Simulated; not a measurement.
Computed with an electronic-structure code on PBE0-D4/def2-TZVP structures; ΔE is electronic, products minus reactants. CBS: MP2 limit from def2 TZ/QZ plus the TZ coupled-cluster correction, frozen cores. This one scheme is used for every species. Functionals use def2-TZVPP. B3LYP here is the variant with VWN-RPA as its local correlation; programs differ in this. HSE06 is defined as in plane-wave codes. For Sc outer-core shells are correlated without core-valence functions, which leaves a few kJ/mol of doubt a bond. Scalar relativity is left out up to krypton. Each species was taken in one conformer, which may not be the lowest.

`[CH3][Sc]([CH3])[NH2]` + H–F → `[CH3][Sc]([CH3])[F]` + NH₃  (ligand exchange at the Sc–N bond)

```tsv
level	ΔE (kcal/mol)	difference from CCSD(T)/CBS
LDA (SPW92)	-30.2	-0.8
PBE-D4	-31.0	-1.6
revPBE-D4	-30.6	-1.2
BLYP-D4	-31.4	-2.0
r2SCAN-D4	-32.2	-2.8
B97M-V	-32.9	-3.5
PBE0-D4	-30.8	-1.4
B3LYP-D4	-31.5	-2.1
r2SCANh-D4	-31.9	-2.5
r2SCAN0-D4	-31.6	-2.2
HSE06-D4	-30.7	-1.3
BHLYP-D4	-31.9	-2.5
CAM-B3LYP-D4	-32.6	-3.2
B2PLYP	-31.9	-2.5
PBE-QIDH	-31.0	-1.6
PBE	-31.6	-2.2
revPBE	-32.0	-2.6
BLYP	-32.8	-3.4
r2SCAN	-32.4	-3.0
PBE0	-31.5	-2.1
B3LYP	-32.5	-3.1
r2SCANh	-32.2	-2.8
r2SCAN0	-31.9	-2.5
HSE06	-31.3	-1.9
BHLYP	-32.8	-3.4
CAM-B3LYP	-33.3	-3.9
LC-ωPBE	-34.0	-4.6
HF/def2-SVP	-34.9	-5.5
MP2/def2-SVP	-34.3	-4.9
CCSD/def2-SVP	-34.5	-5.1
CCSD(T)/def2-SVP	-34.3	-4.9
HF/def2-TZVPP	-33.3	-3.9
MP2/def2-TZVPP	-29.8	-0.4
SCS-MP2/def2-TZVPP	-30.6	-1.2
CCSD/def2-TZVPP	-30.6	-1.2
CCSD(T)/def2-TZVPP	-30.2	-0.8
HF/def2-QZVPP	-33.5	-4.1
SCS-MP2/def2-QZVPP	-30.2	-0.8
HF/CBS(def2)	-33.5	-4.1
CCSD/CBS(def2)	-29.8	-0.4
CCSD(T)/CBS	-29.4	0
```

Largest T1 diagnostic among the species: 0.014.

The D4 term adds +1.1 kcal/mol with B3LYP and +0.6 kcal/mol with PBE0; it sums over pairs of atoms, weighted by their polarisabilities, and B3LYP, whose exchange is more repulsive, gets the larger term. Leaving LDA and LC-ωPBE aside and taking each functional with its dispersion term where it has one, the values spread over 2.4 kcal/mol, from B97M-V to revPBE-D4. LDA lies +1.5 kcal/mol from PBE without D4. In def2-TZVPP, CCSD(T) changes the Hartree–Fock value by +3.2 kcal/mol (the triples alone add +0.4 kcal/mol) and MP2 changes it by +3.5 kcal/mol.

CCSD(T)/CBS has its own doubt, a few kJ/mol and more with outer-core shells, so smaller differences from it don't rank the levels.

Wall times of runs on species here (2 to 12 atoms): revPBE-D4/def2-TZVPP single point (4 runs), 0.15 to 2.7 s each; PBE-D4/def2-TZVPP single point (4 runs), 0.2 to 3.3 s each; B3LYP-D4/def2-TZVPP single point (4 runs), 0.25 to 6 s each; r2SCANh-D4/def2-TZVPP single point (4 runs), 0.45 to 6.5 s each; PBE0-D4/def2-TZVP relaxation (4 runs), 0.76 to 40 s each; CCSD(T)/def2-TZVPP single point (4 runs), 0.25 s to 4.2 min each. They ran on 2 to 4 threads of various AMD EPYC and Arm Neoverse processors (where recorded). Some hosts were shared with other jobs. The program was a development build.
